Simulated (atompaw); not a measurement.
# Building the PAW (atompaw) potential for Cs (PBE, scalar-relativistic).

Cs (Z = 55), PAW, made with atompaw 4.2.0.5 (PBE, scalar-relativistic). Core [Xe], reference 5d0 6s0.5 6p0.5. Waves: 6s (bound): rc 3.00 bohr; 6s channel at 0.25 Ry: rc 3.00 bohr; 6p (bound): rc 3.00 bohr; 6p channel at 3.15 Ry: rc 3.00 bohr; 5d (bound, empty): rc 3.00 bohr; 5d channel at 0.55 Ry: rc 3.00 bohr. Local part: troulliermartins scheme with l = 3 at 0 Ry, radius 2.90 bohr. Core correction: smooth core density matched at 2.25 bohr. Augmentation charge: gaussian compensation charge, radius 2.75 bohr; PAW radius 3.00 bohr; waves and projectors: custom rrkj vanderbiltortho.

All-electron outer shells of the reference configuration (PBE, scalar-relativistic, ld1.x):

```json
{"shell": "5s", "level (eV)": "-27.38", "outermost node (bohr)": "0.82", "outermost maximum (bohr)": "1.54"}
{"shell": "5p", "level (eV)": "-14.15", "outermost node (bohr)": "0.89", "outermost maximum (bohr)": "1.79"}
{"shell": "6s", "level (eV)": "-2.41", "outermost node (bohr)": "2.10", "outermost maximum (bohr)": "4.68"}
{"shell": "6p", "level (eV)": "-1.04", "outermost node (bohr)": "2.60", "outermost maximum (bohr)": "6.81"}
{"shell": "5d", "level (eV)": "-0.76", "outermost node (bohr)": "1.06", "outermost maximum (bohr)": "3.21"}
```

Problem. Does this generation succeed?

Solution. No. atompaw 4.2.0.5 stopped with "atompaw: The overlap operator has at least one negative eigenvalue!": the overlap operator built from these waves and projectors is not positive definite.

Timing: the atompaw run behind this lasted 7.2 s of wall time on one thread (processor not recorded).
